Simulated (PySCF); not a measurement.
An unknown gives this computed stick spectrum. Computed with TDDFT CAM-B3LYP/def2-SVPD, vertical, gas phase, core orbitals frozen in the response in PySCF 2.14.0, density-fitted response routines. Geometries: PBE0-D3(BJ)/def2-SVP, one conformer each. Relativistic effects are left out although some hold elements past zinc.

| state | ν̃ (cm⁻¹) | f | main configurations (H = HOMO, L = LUMO) |
| --- | --- | --- | --- |
| S1 | 47620 | 0.0000 | H→L+1 (74%), H→L+2 (14%) |
| S2 | 49380 | 0.355 | H→L (97%) |
| S3 | 49720 | 0.0004 | H→L+2 (71%), H→L+1 (15%) |
| S4 | 56350 | 0.0050 | H→L+3 (89%) |
| S5 | 56730 | 0.0001 | H-1→L (98%) |
| S6 | 59970 | 0.0000 | H-2→L (95%) |
| S7 | 61700 | 0.018 | H→L+5 (46%), H→L+4 (26%) |
| S8 | 61940 | 0.0030 | H-1→L+2 (40%), H-1→L+1 (16%), H-3→L (11%) |
| S9 | 63320 | 0.0084 | H-1→L+1 (49%), H-1→L+2 (18%) |
| S10 | 63840 | 0.0000 | H-4→L (95%) |

Question: Which candidate is it?
A. `C=C(C)F`
B. `Cl[C](Cl)(Cl)[GeH3]`
C. `C[Si]([SiH3])([SiH3])[SiH3]`
D. `ClC(=CCl)Cl`

Answer: D. Its S1, at 5.90 eV, is the lowest among the candidates; the nearest of the others has S1 at 6.18 eV. S1 is HOMO→LUMO+1 (74%), HOMO→LUMO+2 (14%). Löwdin shares by element: HOMO carbon 46%, chlorine 39% or more; LUMO carbon 64%, chlorine 21% or more (atoms not listed hold the other 15%). At the same level the other candidates give, for their lowest levels:
- `Cl[C](Cl)(Cl)[GeH3]`: 6.18 eV (f 0.016); 6.49 eV (f 0.000); 6.76 eV (f 0.000 summed over 2 states); 7.35 eV (f 0.068 summed over 2 states); 7.51 eV (f 0.050 summed over 2 states); T1 5.61 eV; HOMO -9.82, LUMO 0.01 eV
- `C=C(C)F`: 6.96 eV (f 0.016); 7.42 eV (f 0.418); 8.08 eV (f 0.020); 8.35 eV (f 0.003); 8.55 eV (f 0.011); T1 4.39 eV; HOMO -8.73, LUMO 1.35 eV
- `C[Si]([SiH3])([SiH3])[SiH3]`: 6.49 eV (f 0.058 summed over 2 states); 6.56 eV (f 0.002); 6.79 eV (f 0.004); 7.02 eV (f 0.197); 7.03 eV (f 0.189); T1 5.81 eV; HOMO -8.97, LUMO 0.63 eV
Triplets come from the Tamm–Dancoff approximation.

Time and hardware: 4 timed runs behind this (TDDFT CAM-B3LYP/def2-SVPD; inputs of 6 to 17 atoms) needed 14 to 95 s of wall time each, on one thread of Arm Neoverse V1 (where recorded). Some hosts were shared with other jobs.
